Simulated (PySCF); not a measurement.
Series: lone-pair M6O8 cages. Isolated molecules, 0 K electronic values unless said otherwise. Each species was relaxed from one start; no search for lower structures was made at this level. In the def2 sets, heavy atoms carry core potentials. Strings in code marks are SMILES.

The HOMO–LUMO gap from two functionals at the same geometries (PBE0-D3(BJ)/def2-SVP), both in PySCF: PBE-D3(BJ)/def2-SVP and B3LYP-D3(BJ)/def2-SVP. B3LYP has the VWN-RPA correlation part, as in Gaussian. 

| species | B3LYP-D3(BJ)/def2-SVP (eV) |
|---|---|
| Sn6O4(OH)4 | 5.44 |
| Sn6O4(OCH3)4 | 5.53 |
| Pb6O4(OH)4 | 5.53 |
| [Bi6O8]2+ | 5.51 |

Task: What does PBE-D3(BJ)/def2-SVP give for each?

Result: 
- Sn6O4(OH)4: 3.97
- Sn6O4(OCH3)4: 4.03
- Pb6O4(OH)4: 4.00
- [Bi6O8]2+: 3.65
Over these rows, drawn at random from the members with no instability flagged (it was tested for open shells, ions and some series alone), PBE minus B3LYP-D3(BJ): mean -1.59 eV, from -1.86 eV to -1.47 eV.
